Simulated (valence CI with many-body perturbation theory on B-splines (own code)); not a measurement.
The numbers below are computed, except where a source is named.
# Db¹⁰⁰⁺: input, log and results

Level of theory: relativistic CI+MBPT: three valence electrons over a frozen Dirac-Fock core [He], radial functions for each j: 11 s, 11 p, 10 d, 8 f, 5 g, 2 h, with the one-electron correlation potential Σ1 (screened to all orders), the two-electron term Σ2, the three-electron term Σ3, Breit, model QED; selected single and double excitations, second order for the rest, scaled by the run's own slope (own B-spline code, finite nucleus).

Command, and the settings that its task file holds:

```sh
python run_cv.py task.json out
```

```
atom Db  Z=105  mass_number=268  rms_radius_fm=5.9599
core [He]
valence 2s2 2p1
avg = 1
basis = M
breit = 1
cap = 32000
capref = 2000
cscale = 1
de = 0.0
dress = 0
eps = 2e-08
extrap = 1
h = 0.27
hh = 1
l2 = 3
lcore = 6
maxit = 60
n2 = 5
natural = 1
nlev = 150
nno = [5, 5, 5, 4, 2, 1]
nroot = 36
nsp = [6, 6, 5, 4, 3, 1]
pt2 = 1
qed = 1
rpa = 1
s1 = 1
s2 = 1
s3 = 1
screen = 1
tol = 2e-05
whole = 1
```

**Question.** Roughly how long does this run take on one core of AMD EPYC 7R43 64-Core Processor (Zen 3), and how much memory?

**Answer.** 70 s on 1 thread of AMD EPYC 7R43 64-Core Processor (Zen 3), with other jobs on the host, peak memory 0.81 GiB.

Log. The first blocks belong to the next ion, which gives the ionisation energy. Fields: 2J, parity (1 odd), roots, reference size, generating configurations, candidates as configurations/state functions, variational space P, stored matrix elements, Davidson steps; e2 is the range of second-order energies in hartree. The first line gives the box (bohr), its intervals, the orbitals and the steps of their self-consistent field. Window is the range of levels sought, series limit the energy at which the first omitted orbital would enter, core excitation an estimate of the first excitation out of the core, left out the lowest levels not solved, and shifts from estimates the range by which levels moved from their first estimate, all in cm⁻¹.

```
rmax 1.5 intervals 54 orbitals 83 references ['2s2 2p', '2s 2p2', '2p3'] scf 2 t 0.5
2J=0 par=0 roots 2 ref 20 generators 2 cand 396/396 P 380/380 nnz 0 it 0
2J=0 par=0 roots 2 ref 20 generators 2 cand 36/36 P 391/391 nnz 0 it 0
   second order: generators 3 cand 25/25 e2 -0.00000 -0.00000
2J=0 par=1 roots 2 ref 17 generators 2 cand 344/344 P 320/320 nnz 0 it 0
2J=0 par=1 roots 2 ref 17 generators 3 cand 41/41 P 339/339 nnz 0 it 0
   second order: generators 4 cand 22/22 e2 -0.00000 -0.00000
2J=2 par=1 roots 2 ref 40 generators 2 cand 922/922 P 763/763 nnz 0 it 0
2J=2 par=1 roots 2 ref 40 generators 2 cand 199/199 P 843/843 nnz 0 it 0
   second order: generators 2 cand 119/119 e2 -0.00000 -0.00000
reference levels 1013, estimated 737, window 311114000 1/cm; series limit 333853374, core excitation 1064414015
2J=1 par=1 roots 26 ref 80 generators 22 cand 11819/17372 P 4849/7167 nnz 4.3e+06 it 4
2J=1 par=1 roots 26 ref 80 generators 22 cand 10474/15325 P 9689/14824 nnz 1.6e+07 it 5
   second order: generators 30 cand 5634/7668 e2 -0.00001 -0.00000
2J=1 par=0 roots 27 ref 82 generators 23 cand 11841/17409 P 4823/7168 nnz 4.3e+06 it 5
2J=1 par=0 roots 27 ref 82 generators 23 cand 10527/15362 P 9774/15091 nnz 1.6e+07 it 5
   second order: generators 31 cand 5576/7439 e2 -0.00001 -0.00000
2J=3 par=1 roots 33 ref 122 generators 27 cand 19717/42552 P 3659/7225 nnz 5.1e+06 it 5
2J=3 par=1 roots 33 ref 122 generators 27 cand 18715/40488 P 11094/24414 nnz 4.4e+07 it 5
   second order: generators 37 cand 11280/23299 e2 -0.00002 -0.00000
2J=3 par=0 roots 31 ref 120 generators 24 cand 19691/42491 P 3613/7221 nnz 5.1e+06 it 5
2J=3 par=0 roots 31 ref 120 generators 24 cand 18682/40430 P 11039/24456 nnz 4.4e+07 it 7
   second order: generators 35 cand 11256/23195 e2 -0.00002 -0.00000
2J=5 par=0 roots 26 ref 121 generators 22 cand 20851/57135 P 3478/7221 nnz 5.1e+06 it 4
2J=5 par=0 roots 26 ref 121 generators 22 cand 19933/55074 P 10943/27715 nnz 5.7e+07 it 5
   second order: generators 32 cand 12468/34580 e2 -0.00002 -0.00000
2J=5 par=1 roots 24 ref 116 generators 19 cand 19720/53545 P 3458/7217 nnz 5e+06 it 5
2J=5 par=1 roots 24 ref 116 generators 19 cand 18838/51484 P 10502/26427 nnz 5.3e+07 it 7
   second order: generators 27 cand 11794/32274 e2 -0.00003 -0.00000
2J=7 par=1 roots 15 ref 92 generators 14 cand 16336/50349 P 3439/7182 nnz 4.6e+06 it 4
...
2J=11 par=1 roots 2 ref 29 generators 3 cand 3458/10517 P 2151/5608 nnz 4.9e+06 it 4
   second order: generators 5 cand 4055/11458 e2 -0.00001 -0.00000
2J=11 par=0 roots 1 ref 26 generators 1 cand 2630/7540 P 1399/3217 nnz 1.3e+06 it 4
2J=11 par=0 roots 1 ref 26 generators 1 cand 2452/6848 P 1449/3465 nnz 1.6e+06 it 3
   second order: generators 1 cand 2402/6600 e2 -0.00000 -0.00000
2J=13 par=0 roots 1 ref 10 generators 1 cand 2058/6073 P 1507/3581 nnz 2.5e+06 it 4
2J=13 par=0 roots 1 ref 10 generators 1 cand 1746/5001 P 1630/4119 nnz 3.7e+06 it 4
   second order: generators 2 cand 2203/5598 e2 -0.00000 -0.00000
left out: unestimated 345677869, estimated 327114378, shifts from estimates -20 to 30
operators 0.3
```

The Davidson iterations converged.

The last digits are not significant, and no measured levels were compared; by estimate large intervals hold to a few tenths of a per cent, small ones and those within an open d or f shell to about a per cent.

```
Valence energy                            : -4996.568 hartree
Ionisation energy                         : 44514 eV (NIST: 44500 ± 500 eV (theoretical))
Reference configurations for the orbitals : 2s2 2p, 2s 2p2, 2p3
Radial orbitals                           : 83
Box radius                                : 1.478 bohr
Largest variational space                 : 27715
Lowest levels                             : (2s^2 2p1/2) J=1/2 0, (2s 2p1/2^2) J=1/2 503, (2s^2 2p3/2) J=3/2 8024, (2s 2p1/2 2p3/2) J=3/2 [a] 8368, (2s 2p1/2 2p3/2) J=5/2 8407, (2s 2p1/2 2p3/2) J=3/2 [b] 8542, (2s 2p1/2 2p3/2) J=1/2 8546, (2p1/2^2 2p3/2) J=3/2 9050, (2s 2p3/2^2) J=5/2 16417, (2s 2p3/2^2) J=1/2 16602, (2s 2p3/2^2) J=3/2 16604, (2p1/2 2p3/2^2) J=3/2 16983, (2p1/2 2p3/2^2) J=5/2 16998, (2p1/2 2p3/2^2) J=1/2 17103 eV
```

Levels are named by their leading jj configuration (3d3/2^4 stands for four electrons in 3d with j = 3/2), which in mixed levels can hold well under half, so a name can repeat and another be missing. Letters in brackets count levels of one name in rising energy.
